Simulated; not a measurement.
Consider the redistribution: `N[Si@H](F)S[Si@@H](N)Cl` + `FC1=CB1` → `N[SiH2]S[SiH](N)F` + `FC1=C(Cl)B1`.

Gas-phase electronic energies from the program, PBE0-D4/def2-TZVP geometries. CBS: MP2 limit from def2 TZ/QZ plus the TZ coupled-cluster correction, frozen cores. Each species was taken in one conformer, which may not be the lowest.

`N[Si@H](F)S[Si@@H](N)Cl`:

```xyz
13

N     1.295    1.251    0.845
Si    1.185   -0.402    1.201
F     1.994   -1.156    0.049
S    -0.849   -0.995    1.329
Si   -1.589   -0.088   -0.452
N    -0.607   -0.513   -1.759
Cl   -3.540   -0.760   -0.554
H     2.126    1.653    0.444
H     0.710    1.932    1.297
H     1.791   -0.874    2.467
H    -1.690    1.383   -0.391
H    -0.203   -1.430   -1.851
H    -0.625   -0.002   -2.625
```

`FC1=CB1`:

Cartesian coordinates in Å:
```
F 1.033 0.042 -1.769
C 0.304 0.045 -0.680
C 0.430 -0.258 0.614
B -0.887 0.246 0.136
H 1.129 -0.625 1.351
H -2.009 0.550 0.347
```

`N[SiH2]S[SiH](N)F`:

```xyz
13

N     0.088   -0.363   -1.965
Si   -0.108   -1.547   -0.753
S    -1.386   -1.036    0.925
Si   -0.669    0.915    1.261
N     1.027    0.940    1.061
F    -1.212    1.982    0.199
H     0.614    0.463   -1.720
H    -0.702   -0.120   -2.543
H     1.229   -1.897   -0.221
H    -0.779   -2.734   -1.333
H    -1.211    1.365    2.562
H     1.519    1.821    1.053
H     1.588    0.211    1.474
```

`FC1=C(Cl)B1`:

Z-matrix (Å, degrees):
```
C
C 1 1.336
F 1 1.306 2 140.3
B 1 1.467 2 63.8 3 -180.0
Cl 2 1.684 1 143.0 3 -0.0
H 4 1.181 1 154.6 2 -180.0
```

```csv
species,CCSD(T)/CBS(def2) energy (Eh)
`N[Si@H](F)S[Si@@H](N)Cl`,-1648.78179
`FC1=CB1`,-201.81378
`N[SiH2]S[SiH](N)F`,-1189.54396
`FC1=C(Cl)B1`,-660.98825
```

Work out ΔE.

ΔE = (-1189.54396) + (-660.98825) − (-1648.78179) − (-201.81378) = 0.06336 Eh = +166.4 kJ/mol.

Largest T1 diagnostic among the species: 0.013.

From PBE to PBE0 (25 % exact exchange), in def2-TZVPP and without D4, ΔE moves by +10.8 kJ/mol. In def2-TZVPP, CCSD(T) changes the Hartree–Fock value by −17.4 kJ/mol (the triples alone add −3.8 kJ/mol) and MP2 changes it by −12.7 kJ/mol.

Wall-clock times of runs on species here (6 to 13 atoms): PBE0-D4/def2-TZVPP single point (4 runs), 0.7 to 12 s each on 2 threads, plus one NVIDIA H100 GPU for 2 of the runs; CCSD(T)/def2-TZVPP single point (4 runs), 4 to 55 s each on 2 threads, plus one NVIDIA H100 GPU for 2 of the runs; PBE0-D4/def2-TZVP relaxation (4 runs), 4.6 s to 2.6 min each on 2 threads, plus one NVIDIA H100 GPU for 2 of the runs; PBE0-D4/def2-TZVP vibrational analysis (2 runs), 20 to 90 s each on 2 threads. They ran on various AMD EPYC and Arm Neoverse processors. The hosts and some GPUs were shared with other jobs. The program was a development build.
